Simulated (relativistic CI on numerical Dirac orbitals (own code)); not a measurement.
## Hyperfine structure of Th¹³⁺, mass number 229

Method of calculation: Dirac-Coulomb-Breit CI, separate exchange-only KLI orbitals for each configuration, a model potential for QED, unscaled Slater integrals (own radial code, finite nucleus).

CI space (outside the closed core [Kr] 4d10 4f14): 5s²5p⁶5d⁹, 5s²5p⁶5d⁸5f, 5s²5p⁵5d¹⁰, 5s²5p⁶5d⁸6s, 5s²5p⁶5d⁸6p, 5s²5p⁶5d⁸5g, 5s5p⁶5d¹⁰, 5s²5p⁶5d⁷6s6p, 5s²5p⁵5d⁹5f, 5s²5p⁶5d⁷5f6s, 5s²5p⁶5d⁸6d, 5s²5p⁶5d⁸7s, 5s²5p⁵5d⁹5g, 5s²5p⁶5d⁸7p, 5s²5p⁶5d⁷6s², 5s²5p⁶5d⁶5f6s², 5s²5p⁶5d⁶6s²6p, 5s²5p⁶5d⁶5g6s². Double excitations out of closed p, d and f shells are left out; levels of such configurations are missing from the list, as are those of other unlisted configurations, and high levels can miss mixing partners.

Nuclear spin I = 5/2, μ = 0.46 μN, Q = 3.11 b (tables of Stone and Pyykkö). The electronic factors are computed for point nuclear moments, without core polarisation or the Bohr-Weisskopf and QED corrections.

```csv
Level,E (eV),A (MHz),B (MHz)
5s²5p⁶5d⁹ ²D5/2,0.0000,622.6,-22200
5s²5p⁶5d⁹ ²D3/2,7.3478,1676,-20600
5s²5p⁶5d⁸6s ⁴F9/2,65.2200,6354,-14100
5s²5p⁶5d⁸6s ²F7/2,66.6190,-4762,-12900
5s²5p⁶5d⁸6s ²D3/2,68.0376,-9453,7330
5s²5p⁶5d⁸6s ⁴P1/2,71.3166,50000,
5s²5p⁶5d⁸6s ⁴F7/2,72.6506,7842,-7970
5s²5p⁶5d⁸6s ⁴F5/2,72.7079,-4073,-5930
```

Levels with J = 0, under 50 % of one LS term, or S terms without an open s electron are left out. Small factors come from cancelling terms and can be off by tens of per cent or more.

At this charge transitions that keep the count of f electrons are usually good to a few per cent. Terms inside the open d or f shell come out 10 to 20 % too wide with unscaled integrals. Levels and lines within the n = 5 or 6 shells can be off by up to 10 % or somewhat more, and those that change n by about 2 %, since core polarisation is missing. Levels that differ in their count of f electrons can be misplaced by several ten thousand cm⁻¹, since the correlation energy of f electrons is missing or only estimated; rates across such gaps can be off by orders of magnitude.

(1) Give the hyperfine levels of 5s²5p⁶5d⁹ ²D5/2 relative to its centre of gravity.

## Answers

(1) With K = F(F + 1) − I(I + 1) − J(J + 1), E = AK/2 + B[¾K(K + 1) − I(I + 1)J(J + 1)]/[2I(2I − 1)J(2J − 1)]: F = 0: -21010, F = 1: -15050, F = 2: -5135, F = 3: 4733, F = 4: 8557, F = 5: -1665 MHz.

LS names give the leading component of a level, which can be under half, so a name can repeat, a term be missing and a line seem to break the LS rules.

Run time: the run behind this needed 2.4 s on one thread of Arm Neoverse V1. The host was shared, so the time is rough.
